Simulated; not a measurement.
Reactions of C2HAlCl2 (`C#[C][Al]([Cl])[Cl]`).

Isolated molecules relaxed with PBE0-D4/def2-TZVP; ΔE leaves out vibrations. CBS: MP2 limit from def2 TZ/QZ plus the TZ coupled-cluster correction, frozen cores. This one scheme is used for every species. DFT in def2-TZVPP. For Se outer-core shells are correlated without core-valence functions, which leaves a few kJ/mol of doubt a bond. Scalar relativity is left out up to krypton. Each species was taken in one conformer, which may not be the lowest.

```
                                                             reaction  CCSD(T)/CBS(def2) (kJ/mol)
    `C#[C][Al]([Cl])[Cl]` + `FB[SeH]` → `C#C[Se]BF` + `[Cl][AlH][Cl]`                         104
        `C#[C][Al]([Cl])[Cl]` + `CC` → `C[CH2][Al]([Cl])[Cl]` + `C#C`                          65
`C#[C][Al]([Cl])[Cl]` + `O[SiH3]` → `[SiH3][O][Al]([Cl])[Cl]` + `C#C`                         -97
   `C#[C][Al]([Cl])[Cl]` + `N[SiH3]` → `C#CN[SiH3]` + `[Cl][AlH][Cl]`                           ?
```

Problem. Fill in the missing values. (Best estimate.)

Solution. The calculation gave: `C#[C][Al]([Cl])[Cl]` + `N[SiH3]` → `C#CN[SiH3]` + `[Cl][AlH][Cl]`: +114.3 kJ/mol.

Largest T1 diagnostic: 0.013, for `C#C`.

Wall-clock times of runs on species here: PBE0-D4/def2-TZVP vibrational analysis (11 runs), 6 s to 3.2 min each. They ran on 2 to 4 threads of various AMD EPYC, Arm Neoverse and Intel Xeon processors (where recorded), plus one NVIDIA H100 GPU for one of the runs. Some shared hosts and GPUs; development build.
